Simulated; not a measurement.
Abridged output of a molecular run:

```
Functional definition: HF
2717 factors; integrals over basis functions are off by at most 1.0e-3 eV
mean field evaluation 1: about -16675.8271 eV, gradient 4.5e1 eV
mean field evaluation 2: about -16675.9705 eV, gradient 4.5e1 eV
mean field evaluation 4: about -16679.9520 eV, gradient 4.0e0 eV
mean field evaluation 8: about -16680.0132 eV, gradient 3.0e-1 eV
mean field -16680.01367370 eV, -612.9791963891 hartree, gradient 2.5e-6 eV, S^2 0.000000; 0 other end points of the search recorded, 0 dependent functions left out
9 core orbitals not correlated: weight in the atoms' cores, before any rotation towards them, 1.000 or more for the frozen orbitals, at most 0.000 for the correlated occupied ones
reference -16680.01367370 eV, -612.9791963891 hartree; 15, 15 occupied and 424, 424 virtual orbitals, 2717 factors
second order -27.05962284 eV of doubles, -0.00000000 eV of singles
cycle   1  -27.07268355 eV  change   -1.3e-2 eV  update   1.1e-1
cycle   2  -27.67125053 eV  change   -6.0e-1 eV  update   3.0e-2
cycle   3  -27.80153230 eV  change   -1.3e-1 eV  update   1.6e-2
cycle   4  -27.78437744 eV  change    1.7e-2 eV  update   3.6e-3
cycle   5  -27.78282919 eV  change    1.5e-3 eV  update   1.6e-3
cycle   6  -27.78346783 eV  change   -6.4e-4 eV  update   4.5e-4
cycle   7  -27.78311019 eV  change    3.6e-4 eV  update   1.6e-4
cycle   8  -27.78303968 eV  change    7.1e-5 eV  update   4.6e-5
cycle   9  -27.78306297 eV  change   -2.3e-5 eV  update   1.7e-5
perturbative correction -1.17140361 eV, -0.0430482888 hartree
Total energy: -16708.96814029 eV, -614.0432534101 hartree
```

Its atoms:

Z-matrix (Å, degrees):
```
C
O 1 1.412
H 1 1.094 2 111.1
H 1 1.094 2 111.1 3 121.4
H 1 1.090 2 107.7 3 -119.3
B 2 1.358 1 122.2 3 -60.7
S 6 1.826 2 121.2 1 0.0
O 6 1.360 2 119.4 1 -180.0
H 7 1.341 6 94.3 2 180.0
H 8 0.962 6 111.4 2 0.0
```

Which basis set was used?
A. def2-QZVPP
B. cc-pV(D+d)Z
C. def2-SVP
D. cc-pV(T+d)Z

A. It gives 448 functions.

Write the keys of the input that set method, charge and spin (a neutral closed shell needs none for the last two).


```yaml
correlation: {method: ccsd_t}
```

Wall-clock time of a run on this molecule (10 atoms): CCSD(T)/def2-QZVPP single point, 18 s. It ran on one NVIDIA H100 GPU, with 2 threads of AMD EPYC 7R13. The host and GPU were shared, and the program was a development build.
